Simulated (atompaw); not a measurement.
What the settings do to the PAW (atompaw) potential of At (Z = 85)

Base potential:

```json
{
  "Element": "astatine",
  "Generator": "atompaw 4.2.0.5",
  "Type": "PAW",
  "Functional": "LDA (PW92)",
  "Relativity": "scalar-relativistic",
  "Frozen core": "[Xe] 4f14 5d10",
  "Valence charge": "7",
  "Reference configuration": "6s2 6p5",
  "Partial waves": "6s (bound): rc 2.30 bohr; 6s channel at -0.4 Ry: rc 1.80 bohr; 6p (bound): rc 2.30 bohr; 6p channel at 0.4 Ry: rc 2.30 bohr",
  "Local potential": "bessel scheme, radius 2.10 bohr",
  "Core correction": "smooth core density matched at 1.25 bohr",
  "Augmentation charge": "besselshape compensation charge, radius 2.10 bohr; PAW radius 2.30 bohr; waves and projectors: custom polynom gramschmidtortho"
}
```

Cutoffs, loose and tight: the cutoffs (Ry, on a coarse ladder) from which the occupation-weighted sum of valence levels, in a spherical-Bessel basis at the reference potential, stays within 10 and 1 mRy of its value at 400 Ry. They see the waves, projectors and local potential, not the compensation charge or the core. A dash means not determined.

```tsv
change	outcome	cutoff, loose	cutoff, tight	bound ghosts
base	generated	12 Ry	15 Ry	none
all radii scaled by about 0.73 (s 1.68, p 1.68 bohr); local potential bessel scheme, radius 1.54 bohr; augmentation besselshape compensation charge, radius 1.54 bohr; PAW radius 1.68 bohr; waves and projectors: custom polynom gramschmidtortho; core correction smooth core density matched at 0.92 bohr	failed: atompaw: The overlap operator has at least one negative eigenvalue!	–	–	–
all radii scaled by about 0.83 (s 1.90, p 1.90 bohr); local potential bessel scheme, radius 1.74 bohr; augmentation besselshape compensation charge, radius 1.74 bohr; PAW radius 1.90 bohr; waves and projectors: custom polynom gramschmidtortho; core correction smooth core density matched at 1.02 bohr	failed: atompaw: The overlap operator has at least one negative eigenvalue!	–	–	–
all radii scaled by about 0.88 (s 2.02, p 2.02 bohr); local potential bessel scheme, radius 1.84 bohr; augmentation besselshape compensation charge, radius 1.84 bohr; PAW radius 2.02 bohr; waves and projectors: custom polynom gramschmidtortho; core correction smooth core density matched at 1.10 bohr	failed: atompaw: The overlap operator has at least one negative eigenvalue!	–	–	–
all radii scaled by about 0.93 (s 2.14, p 2.14 bohr); local potential bessel scheme, radius 1.96 bohr; augmentation besselshape compensation charge, radius 1.96 bohr; PAW radius 2.14 bohr; waves and projectors: custom polynom gramschmidtortho; core correction smooth core density matched at 1.16 bohr	failed: atompaw: The overlap operator has at least one negative eigenvalue!	–	–	–
all radii scaled by about 1.16 (s 2.66, p 2.66 bohr); local potential bessel scheme, radius 2.42 bohr; augmentation besselshape compensation charge, radius 2.42 bohr; PAW radius 2.66 bohr; waves and projectors: custom polynom gramschmidtortho; core correction smooth core density matched at 1.44 bohr	generated	6 Ry	10 Ry	none
all radii scaled by about 1.23 (s 2.84, p 2.84 bohr); local potential bessel scheme, radius 2.58 bohr; augmentation besselshape compensation charge, radius 2.58 bohr; PAW radius 2.84 bohr; waves and projectors: custom polynom gramschmidtortho; core correction smooth core density matched at 1.54 bohr	generated	6 Ry	8 Ry	none
all radii scaled by about 1.30 (s 2.98, p 2.98 bohr); local potential bessel scheme, radius 2.72 bohr; augmentation besselshape compensation charge, radius 2.72 bohr; PAW radius 2.98 bohr; waves and projectors: custom polynom gramschmidtortho; core correction smooth core density matched at 1.62 bohr	generated	6 Ry	8 Ry	none
```

Q: What comes out with this change to the base: all radii scaled by about 1.11 (s 2.56, p 2.56 bohr); local potential bessel scheme, radius 2.34 bohr; augmentation besselshape compensation charge, radius 2.34 bohr; PAW radius 2.56 bohr; waves and projectors: custom polynom gramschmidtortho; core correction smooth core density matched at 1.40 bohr?

A: outcome: generated; cutoff, loose: 6 Ry; cutoff, tight: 12 Ry; bound ghosts: none.

Q: What comes out with this change to the base: all radii scaled by about 1.06 (s 2.44, p 2.44 bohr); local potential bessel scheme, radius 2.22 bohr; augmentation besselshape compensation charge, radius 2.22 bohr; PAW radius 2.44 bohr; waves and projectors: custom polynom gramschmidtortho; core correction smooth core density matched at 1.32 bohr?

A: outcome: generated; cutoff, loose: 6 Ry; cutoff, tight: 15 Ry; bound ghosts: none.

Reading the sweep of the scale of all radii (base = 1) (base included, trends over the rows without a ghost): The loose cutoff falls from 12 Ry at 1 to 6 Ry at 1.3. A larger radius leaves more room for a smooth pseudo-wave, so fewer plane waves are needed; a smaller one forces it to follow the all-electron wave where it bends sharply. The generation fails at 0.73, 0.83, 0.88, 0.93.

Time and hardware: 10 timed runs behind this (4 unconverged or failed) lasted 5.5 to 6.1 s of wall time each (median 5.8 s), on one thread (processor not recorded).
